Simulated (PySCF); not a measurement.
Isomers of C5H12Si. Method used: TDDFT CAM-B3LYP/def2-SVPD, vertical, gas phase, core orbitals frozen in the response (PySCF). Geometries: PBE0-D3(BJ)/def2-SVP; one conformer of each isolated species. Triplets are in the Tamm–Dancoff approximation.

Task: Rank by computed lowest singlet excitation energy, highest first.
A. `C=C[SiH2]CCC`
B. `CC(C)[SiH]1CC1`
C. `C[C@H]1C[C@@H]([SiH3])C1`
D. `C/C=C(/C)C[SiH3]`
E. `CCC1C[SiH2]C1`
F. `C[C@H]1C[C@H]([SiH3])C1`

Result: F (7.76 eV), C (7.56 eV), E (7.17 eV), A (6.71 eV), B (6.48 eV), D (6.20 eV).

```
                  SMILES  S1 (eV)  α (au)  LUMO (eV)  f (S1)  gap (eV)    S1 mainly
 C[C@H]1C[C@H]([SiH3])C1     7.76    86.2       1.26   0.001     10.67    H→L (81%)
C[C@H]1C[C@@H]([SiH3])C1     7.56    86.9       1.27   0.007     10.47    H→L (86%)
           CCC1C[SiH2]C1     7.17    86.3       1.27   0.016     10.37    H→L (80%)
            C=C[SiH2]CCC     6.71    90.9       0.76   0.010      9.82  H-1→L (50%)
          CC(C)[SiH]1CC1     6.48    88.0       1.36   0.002      9.28  H→L+2 (80%)
        C/C=C(/C)C[SiH3]     6.20    91.1       1.14   0.006      8.94    H→L (84%)
```

H and L stand for HOMO and LUMO.

Mean S1 by what the SMILES shows (count): single bonds only 7.24 eV (4); a double or triple bond but no aromatic ring 6.46 eV (2).

- `C[C@H]1C[C@H]([SiH3])C1`: Löwdin shares by element: HOMO carbon 49% or more, silicon 18% (atoms not listed hold the other 33%); LUMO silicon 30%, carbon 19% or more (atoms not listed hold the other 52%).
- `C[C@H]1C[C@@H]([SiH3])C1`: Löwdin shares by element: HOMO carbon 49% or more, silicon 17% (atoms not listed hold the other 34%); LUMO silicon 30%, carbon 13% or more, hydrogen 6% or more (atoms not listed hold the other 51%).
- `CCC1C[SiH2]C1`: Löwdin shares by element: HOMO carbon 48% or more, silicon 18% (atoms not listed hold the other 35%); LUMO silicon 25%, hydrogen 18% or more, carbon 12% or more (atoms not listed hold the other 45%).
- `C=C[SiH2]CCC`: Löwdin shares by element: HOMO carbon 70% or more, silicon 10% (atoms not listed hold the other 20%); LUMO carbon 66% or more, silicon 9%, hydrogen 6% or more (atoms not listed hold the other 19%).
- `CC(C)[SiH]1CC1`: Löwdin shares by element: HOMO carbon 52% or more, silicon 28% (atoms not listed hold the other 20%); LUMO carbon 31% or more, silicon 12%, hydrogen 7% or more (atoms not listed hold the other 50%).
- `C/C=C(/C)C[SiH3]`: Löwdin shares by element: HOMO carbon 75% or more (atoms not listed hold the other 25%); LUMO silicon 27%, carbon 23% or more (atoms not listed hold the other 50%).

Without π bonds the low states are Rydberg-like; a valence basis with one diffuse set may place them up to an eV too high.

Time and hardware: 6 timed runs behind this (TDDFT CAM-B3LYP/def2-SVPD; inputs of 18 atoms) took 1.7 to 4.9 min of wall time each (median 2.8 min), on one thread of Arm Neoverse V1 (where recorded). Some hosts were shared with other jobs.
